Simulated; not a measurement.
Reaction (cleavage of the Si–B bond): `CB[SiH](O)Cl` + `N[SiH](O)Cl` → `O[Si@@H](Cl)N[Si@@H](O)Cl` + `BC`

Computed with an electronic-structure code on PBE0-D4/def2-TZVP structures; ΔE is electronic, products minus reactants. CCSD(T)/CBS adds triple-zeta CCSD(T) − MP2 to the extrapolated MP2 energy (def2 sets, frozen cores). This one scheme is used for every species. DFT in def2-TZVPP. B3LYP here is the variant with VWN-RPA as its local correlation; programs differ in this. Each species was taken in one conformer, which may not be the lowest.

```json
{"level": "PBE-D4", "ΔE (kJ/mol)": "-82.0", "difference from CCSD(T)/CBS": "18.5"}
{"level": "r2SCAN-D4", "ΔE (kJ/mol)": "-96.9", "difference from CCSD(T)/CBS": "3.6"}
{"level": "PBE0-D4", "ΔE (kJ/mol)": "-90.6", "difference from CCSD(T)/CBS": "9.9"}
{"level": "B3LYP-D4", "ΔE (kJ/mol)": "-99.3", "difference from CCSD(T)/CBS": "1.2"}
{"level": "ωB97X-V", "ΔE (kJ/mol)": "-98.2", "difference from CCSD(T)/CBS": "2.3"}
{"level": "ωB97M-V", "ΔE (kJ/mol)": "-103.6", "difference from CCSD(T)/CBS": "-3.1"}
{"level": "B2PLYP", "ΔE (kJ/mol)": "-98.9", "difference from CCSD(T)/CBS": "1.6"}
{"level": "PBE", "ΔE (kJ/mol)": "-77.1", "difference from CCSD(T)/CBS": "23.4"}
{"level": "r2SCAN", "ΔE (kJ/mol)": "-95.4", "difference from CCSD(T)/CBS": "5.1"}
{"level": "PBE0", "ΔE (kJ/mol)": "-86.0", "difference from CCSD(T)/CBS": "14.5"}
{"level": "B3LYP", "ΔE (kJ/mol)": "-91.3", "difference from CCSD(T)/CBS": "9.2"}
{"level": "HF/def2-TZVPP", "ΔE (kJ/mol)": "-110.4", "difference from CCSD(T)/CBS": "-9.9"}
{"level": "MP2/def2-TZVPP", "ΔE (kJ/mol)": "-108.1", "difference from CCSD(T)/CBS": "-7.6"}
{"level": "SCS-MP2/def2-TZVPP", "ΔE (kJ/mol)": "-107.0", "difference from CCSD(T)/CBS": "-6.5"}
{"level": "CCSD/def2-TZVPP", "ΔE (kJ/mol)": "-101.8", "difference from CCSD(T)/CBS": "-1.3"}
{"level": "CCSD(T)/def2-TZVPP", "ΔE (kJ/mol)": "-101.1", "difference from CCSD(T)/CBS": "-0.6"}
{"level": "HF/def2-QZVPP", "ΔE (kJ/mol)": "-111.5", "difference from CCSD(T)/CBS": "-11.0"}
{"level": "MP2/def2-QZVPP", "ΔE (kJ/mol)": "-108.1", "difference from CCSD(T)/CBS": "-7.6"}
{"level": "SCS-MP2/def2-QZVPP", "ΔE (kJ/mol)": "-107.0", "difference from CCSD(T)/CBS": "-6.5"}
{"level": "HF/CBS(def2)", "ΔE (kJ/mol)": "-111.7", "difference from CCSD(T)/CBS": "-11.2"}
{"level": "MP2/CBS(def2)", "ΔE (kJ/mol)": "-107.4", "difference from CCSD(T)/CBS": "-6.9"}
{"level": "CCSD/CBS(def2)", "ΔE (kJ/mol)": "-101.2", "difference from CCSD(T)/CBS": "-0.7"}
{"level": "CCSD(T)/CBS", "ΔE (kJ/mol)": "-100.5", "difference from CCSD(T)/CBS": "0"}
```

Largest T1 diagnostic among the species: 0.011.

From PBE to PBE0 (25 % exact exchange), in def2-TZVPP and without D4, ΔE moves by −9.0 kJ/mol. The D4 term adds −8.0 kJ/mol with B3LYP and −4.5 kJ/mol with PBE0; it sums over pairs of atoms, weighted by their polarisabilities, and B3LYP, whose exchange is more repulsive, gets the larger term.

CCSD(T)/CBS has its own doubt, a few kJ/mol and more with outer-core shells, so smaller differences from it don't rank the levels.

Wall-clock times of runs on species here (7 to 12 atoms): PBE-D4/def2-TZVPP single point (4 runs), 1.5 to 4.6 s each on 2 to 4 threads, plus one NVIDIA H100 GPU for one of the runs; r2SCAN-D4/def2-TZVPP single point (4 runs), 1.9 to 7 s each on 2 to 4 threads, plus one NVIDIA H100 GPU for one of the runs; CCSD(T)/def2-QZVPP single point, 6.5 s on one NVIDIA H100 GPU, with 2 threads; wB97M-V/def2-TZVPP single point (4 runs), 3.8 to 16 s each on 2 to 4 threads, plus one NVIDIA H100 GPU for one of the runs; PBE0-D4/def2-TZVP relaxation (4 runs), 12 to 90 s each on 2 to 4 threads, plus one NVIDIA H100 GPU for one of the runs; PBE0-D4/def2-TZVP vibrational analysis (2 runs), 38 s to 2.2 min each on 2 threads. They ran on AMD EPYC 7R13 or Arm Neoverse V1 (where recorded). Some hosts and some GPUs were shared, and the program was a development build.
